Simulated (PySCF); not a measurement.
**Radial density of Ra⁵⁰⁺ (radium, charge +50)**

UHF, [Kr] 4d2, high-spin 3F determinant. Calculation: PySCF 2.14, in an uncontracted even-tempered set (17 s from 6.6 bohr⁻², ratio 2.5; 11 p from 8.6 bohr⁻², ratio 2.5; 8 d from 8.6 bohr⁻², ratio 2.5; 4 f from 35 bohr⁻², ratio 2.7; 3 g from 53 bohr⁻², ratio 2.7); the non-relativistic Hamiltonian (point nucleus).

```
r (bohr)  4πr²ρ (e/bohr)  4πr²(ρα − ρβ)
0.000327          0.6234         0.0000
0.000550           1.696         0.0000
0.000925           4.492         0.0000
 0.00156           11.37         0.0000
 0.00262           26.71        -0.0001
 0.00440           55.28        -0.0001
 0.00740           93.00        -0.0001
  0.0125           114.2         0.0020
  0.0209           106.1         0.0312
  0.0352           133.2         0.3125
  0.0593           155.8         1.7673
  0.0997           131.0         3.3171
   0.168           119.9        -0.0305
   0.282           47.37         7.4447
   0.474           16.79         2.6484
   0.798          0.1272         0.0260
```

A non-relativistic calculation at this Z misses sizeable relativistic shifts. Spin-orbit coupling is strong in this species (close to jj coupling), so the high-spin LS determinant is a model state, not a physical level.

(1) Where is the radial spin density 4πr²(ρα − ρβ) most negative, and why is it negative at all?

Answers

(1) Around r = 0.168 bohr, down to -0.0305 e/bohr: exchange with the open shell polarises the paired shells in an unrestricted calculation.
